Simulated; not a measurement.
All-electron atom: Md3+ in [Rn] 5f12.

Calculated with a radial shooting solver on a logarithmic mesh with Libxc functionals: scalar-relativistic Kohn-Sham, TASK exchange with Perdew-Wang LDA correlation, spin-polarised, spherical densities, finite nucleus; open shells are filled with parallel spins first (spin-orbit coupling, left out, can overturn this in heavy ions); meta-GGA in the generalised Kohn-Sham scheme; Fermi nuclear charge, rms radius 5.89 fm (estimated from 0.836 A^(1/3) + 0.57 fm).

Energy parts (eV):
part                       energy
total                  -968966.03
kinetic                1190649.83
electron-nucleus      -2497607.40
Hartree                 353117.09
exchange-correlation    -15125.55

Orbitals (lengths in bohr, moments of r in powers of bohr; <r^-3> diverges for s and p1/2; r(90%) holds 90 % of the orbital's charge):
| orbital | occ. | eigenvalue (eV) | <r^-3> | <r^2> | r(90%) |
|---|---|---|---|---|---|
| 1s down | 1 | -146415.8 | - | 0.0001989 | 0.0221 |
| 1s up | 1 | -146415.8 | - | 0.0001989 | 0.0221 |
| 2s up | 1 | -28483.80 | - | 0.002933 | 0.0778 |
| 2s down | 1 | -28483.79 | - | 0.002933 | 0.0778 |
| 2p up | 3 | -22793.66 | 71440 | 0.002777 | 0.0780 |
| 2p down | 3 | -22793.65 | 71440 | 0.002777 | 0.0780 |
| 3s up | 1 | -7440.866 | - | 0.01885 | 0.189 |
| 3s down | 1 | -7440.418 | - | 0.01884 | 0.189 |
| 3p up | 3 | -5891.119 | 18020 | 0.02108 | 0.202 |
| 3p down | 3 | -5890.634 | 18020 | 0.02108 | 0.202 |
| 3d up | 5 | -4732.406 | 1816 | 0.01773 | 0.191 |
| 3d down | 5 | -4732.014 | 1816 | 0.01773 | 0.191 |
| 4s up | 1 | -2025.504 | - | 0.08532 | 0.393 |
| 4s down | 1 | -2025.231 | - | 0.08533 | 0.393 |
| 4p up | 3 | -1519.545 | 4994 | 0.1024 | 0.433 |
| 4p down | 3 | -1519.329 | 4993 | 0.1024 | 0.433 |
| 4d up | 5 | -1076.234 | 467.3 | 0.1107 | 0.458 |
| 4d down | 5 | -1075.977 | 467.2 | 0.1107 | 0.458 |
| 4f up | 7 | -630.2425 | 107.7 | 0.1042 | 0.459 |
| 4f down | 7 | -629.7946 | 107.7 | 0.1041 | 0.459 |
| 5s up | 1 | -494.1297 | - | 0.3480 | 0.786 |
| 5s down | 1 | -492.9823 | - | 0.3475 | 0.786 |
| 5p up | 3 | -330.9925 | 1298 | 0.4512 | 0.900 |
| 5p down | 3 | -329.4788 | 1302 | 0.4505 | 0.900 |
| 5d up | 5 | -177.4104 | 102.5 | 0.6065 | 1.06 |
| 5d down | 5 | -175.5975 | 102.9 | 0.6061 | 1.06 |
| 6s up | 1 | -95.8631 | - | 1.660 | 1.73 |
| 6s down | 1 | -94.4204 | - | 1.676 | 1.74 |
| 6p up | 3 | -56.1804 | 214.9 | 2.538 | 2.16 |
| 6p down | 3 | -55.1972 | 210.0 | 2.578 | 2.18 |
| 5f up | 7 | -36.5146 | 13.26 | 1.248 | 1.61 |
| 5f down | 5 | -34.6619 | 13.15 | 1.276 | 1.63 |

The highest occupied level is 5f down at -34.662 eV. Summed over all electrons, <r^2> = 46.98 bohr^2, which gives a Langevin (diamagnetic) susceptibility term of -37.2 x 10^-6 cm^3/mol.

Cost: the run behind this took 0.43 s on one thread (processor not recorded).
